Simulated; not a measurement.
A made-up structure of C2H5BS, closed shell:

```xyz
9
angstrom
B 1.1213 0.4666 -0.0971
C -0.4075 0.5136 -0.4531
S 0.8155 -1.0216 0.9239
C -0.8989 -0.7469 0.3442
H -0.9501 1.1988 -1.0529
H 1.8327 0.2853 -0.9822
H 1.5235 1.3662 0.4958
H -1.2972 -1.5654 -0.2632
H -1.6148 -0.5509 1.1484
```

It is relaxed with PBE-D4/def2-SVP and then PBE0-D4/def2-TZVP. Atoms count as bonded within 1.22 times the sum of their covalent radii (H–H: 0.88 Å). The end point is not checked to be a true minimum.

(1) Does its bonding change? (Judge from chemistry; the calculation decides.)

Answers

(1) By the calculation: Yes. Formed: C2–H6; broken: B1–H6.

Where it ends: The first stage lowers the energy by 3.13 eV in 22 steps. It ends as C₂H₅BS ([BH]1[CH2][CH2][S]1):
B1  (1.121, 0.575, 0.428)
C2  (-0.074, 0.421, -0.584)
S3  (0.608, -0.763, 1.492)
C4  (-0.692, -0.759, 0.190)
H5  (-0.735, 1.290, -0.652)
H6  (0.217, 0.166, -1.607)
H7  (2.067, 1.292, 0.528)
H8  (-0.712, -1.707, -0.349)
H9  (-1.676, -0.569, 0.617)
(Å)

Labels in which every atom is bracketed show which atoms are joined, not bond orders.

For scale, one of the runs: PBE0-D4/def2-TZVP relaxation, 160 basis functions, launched by `dft run in.yaml --threads 2 --pin off --events-out ev --progress --plain --max-ram 4352MiB`. The run took about 26 s on 2 CPU threads of an Arm Neoverse V1 (shared host).
